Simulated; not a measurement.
Isolated molecules relaxed with PBE0-D4/def2-TZVP; ΔE leaves out vibrations. CCSD(T)/CBS is the MP2 limit (def2-TZVPP, def2-QZVPP) plus CCSD(T) − MP2 in def2-TZVPP, frozen cores. This one scheme is used for every species. Functionals use def2-TZVPP. Triplets are unrestricted, without spin–orbit coupling. Each species was taken in one conformer, which may not be the lowest.

Reaction (formal loss of a carbene): `BNC(C)C` → `BNCC` + `[CH2]` (triplet)

```
             level  ΔE (kJ/mol)
         revPBE-D4        438.1
        r2SCANh-D4        421.1
              BLYP        418.8
           r2SCANh        418.8
         CAM-B3LYP        435.0
RPA@PBE/def2-TZVPP        429.3
  CCSD(T)/def2-SVP        432.1
     HF/def2-QZVPP        294.6
```

Task: What does CCSD(T)/CBS give? (Best estimate.)

Result: the program gave: +447.1 kJ/mol. The listed levels differ from it by -9.0, -26.0, -28.3, -28.3, -12.1, -17.8, -15.0, -152.5 kJ/mol.

Largest T1 diagnostic among the species: 0.012.

Leaving LDA and LC-ωPBE aside and taking each functional with its dispersion term where it has one, the values, not all of them listed here, spread over 37.0 kJ/mol, from r2SCAN0-D4 to ωB97X-V. LDA lies +78.1 kJ/mol from PBE without D4. In def2-TZVPP, CCSD(T) changes the Hartree–Fock value by +141.3 kJ/mol (the triples alone add +11.9 kJ/mol) and MP2 changes it by +155.3 kJ/mol.

CCSD(T)/CBS has its own doubt, a few kJ/mol and more with outer-core shells, so smaller differences from it don't rank the levels.

Wall times of runs on species here (3 to 15 atoms): LC-wPBE/def2-TZVPP single point (2 runs), 0.55 to 2.5 s each; r2SCAN0-D4/def2-TZVPP single point (3 runs), 0.81 to 6 s each; wB97X-V/def2-TZVPP single point (3 runs), 0.96 to 10 s each; PBE0-D4/def2-TZVP vibrational analysis (3 runs), 1.9 s to 2.9 min each. They ran on 2 to 4 threads of AMD EPYC 7R13 or Arm Neoverse V2 (where recorded). Some hosts were shared, so the times are rough. The program was a development build.
